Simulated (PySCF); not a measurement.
NICS in rings of unrelated molecules.

Definitions: NICS(0) = −σiso at the ring centroid; NICS(1) = −σiso and NICS(1)zz = −σzz at ±1 Å along the ring normal z. Level: GIAO PBE0/pcSseg-1 (PySCF, non-relativistic, gas phase) on the GFN2-xTB geometries, one conformer each. Atom numbers follow the mapped SMILES.

**Question.** Order these rings by mean NICS(1)zz, lowest (most negative) first (ppm).
A. ring C6–C7–C8 in `[CH3:1][PH+:2]([CH:3]1[CH2:4][CH2:5]1)[CH:6]1[CH2:7][CH2:8]1` (charge +1)
B. ring C7–C8–C9 in `[CH3:1][C@H:2]([OH:3])[C:4](=[O:5])[O:6][CH:7]1[CH2:8][CH2:9]1`
C. ring C4–C5–Si6–C7–C8 in `[O:1]=[CH:2][NH:3][C:4]1=[CH:5][SiH2:6][CH:7]=[CH:8]1`
D. ring C2–C3–C4–P5 in `[CH3:1][C@@H:2]1[CH2:3][CH2:4][P@+:5]1([CH3:6])[CH2:7][SiH3:8]` (charge +1)
E. ring C7–C8–C9–C10–C11–C12 in `[F:1][c:2]1[cH:3][cH:4][c:5]([F:6])[c:7]2[cH:8][cH:9][cH:10][cH:11][c:12]12`
F. ring C2–C3–C4–C6–C8–C9 in `[F:1][c:2]1[cH:3][c:4]([F:5])[c:6]([F:7])[cH:8][c:9]1[F:10]`
G. ring P5–C6–C7 in `[CH3:1][CH2:2][CH2:3][CH2:4][P@@H+:5]1[CH:6]=[C:7]1[CH3:8]` (charge +1)

**Answer.** E (-29.3), F (-25.8), A (-22.7), B (-20.4), G (-17.1), C (1.0), D (3.8).

```tsv
SMILES	ring	NICS(0)	NICS(1)	NICS(1)zz	HOMA	rms pucker (Å)	ring atoms with four or more neighbours
Fc1ccc(F)c2ccccc12	6-membered carbocycle; formal bonds all aromatic	-9.3	-11.8	-29.3	0.87	0.00	0
Fc1cc(F)c(F)cc1F	6-membered carbocycle; formal bonds all aromatic	-14.9	-11.7	-25.8	1.00	0.00	0
C[PH+](C1CC1)C1CC1	3-membered carbocycle; formal bonds all single	-44.1	-8.6	-22.7	–	0.00	3
C[C@H](O)C(=O)OC1CC1	3-membered carbocycle; formal bonds all single	-39.7	-8.0	-20.4	–	0.00	3
CCCC[P@@H+]1C=C1C	3-membered ring with P; formal bonds 1 double, 2 single	-25.6	-10.5	-17.1	–	0.00	1
O=CNC1=C[SiH2]C=C1	5-membered ring with Si; formal bonds 2 double, 3 single	-0.5	-1.9	1.0	–	0.00	1
C[C@@H]1CC[P@+]1(C)C[SiH3]	4-membered ring with P; formal bonds all single	-2.2	-1.2	3.8	–	0.11	4
```

NICS(0) gives another order. The isotropic NICS(1) gives another order. HOMA uses Krygowski's 1993 parameters; it is left out where a ring has a four-coordinate atom, a triple bond, no multiple bond or a kind of bond without parameters. NICS(1) and NICS(1)zz are means over the two faces.

Cost: 7 timed runs behind this (PBE0/pcSseg-1 NMR shielding; inputs of 12 to 24 atoms) took 22 s to 2.5 min of wall time each (median 49 s), on one thread of AMD EPYC or Arm Neoverse V1 (where recorded). Some hosts were shared with other jobs, which can slow a run.
